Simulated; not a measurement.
Rf III, 102 electrons, occupied as [Rn] 5f14 7s2.

Method: Dirac Kohn-Sham, LDA (Slater exchange, Perdew-Zunger correlation), spin-unpolarised, spherical densities, finite nucleus; Fermi nuclear charge, rms radius 5.95 fm (estimated from 0.836 A^(1/3) + 0.57 fm); computed with a radial shooting solver on a logarithmic mesh with Libxc functionals.

Energy parts (eV):
part                       energy
total                 -1052908.91
kinetic                1396146.50
electron-nucleus      -2816223.56
Hartree                 383125.00
exchange-correlation    -15956.86

Orbitals (lengths in bohr, moments of r in powers of bohr):
orbital  occ.  eigenvalue (eV)       <r^4>
1s1/2       2        -157028.6   9.915e-08
2s1/2       2        -30823.76  0.00001252
2p1/2       2        -29923.48   6.801e-06
2p3/2       4        -22739.50  0.00001647
3s1/2       2        -8087.301   0.0004461
3p1/2       2        -7658.536   0.0003668
3p3/2       4        -5951.440   0.0006952
3d3/2       4        -5275.291   0.0004256
3d5/2       6        -4957.897   0.0005052
4s1/2       2        -2215.834    0.008565
4p1/2       2        -2012.234    0.008408
4p3/2       4        -1540.500     0.01473
4d3/2       4        -1219.663     0.01441
4d5/2       6        -1138.019     0.01663
4f5/2       6        -714.9221     0.01471
4f7/2       8        -691.7161     0.01573
5s1/2       2        -539.3077      0.1335
5p1/2       2        -452.5177      0.1509
5p3/2       4        -325.3118      0.2690
5d3/2       4        -198.4123      0.3955
5d5/2       6        -179.8488      0.4665
5f5/2       6         -37.7670       2.060
5f7/2       8         -34.7618       2.383
6s1/2       2         -95.7065       3.043
6p1/2       2         -68.5449       4.612
6p3/2       4         -47.6725       9.999
7s1/2       2         -20.6319       112.1

The highest occupied level is 7s1/2 at -20.632 eV. Summed over all electrons, <r^2> = 61.20 bohr^2, which gives a Langevin (diamagnetic) susceptibility term of -48.5 x 10^-6 cm^3/mol.

Time and hardware: the run behind this needed 0.16 s of wall time on one thread (processor not recorded).
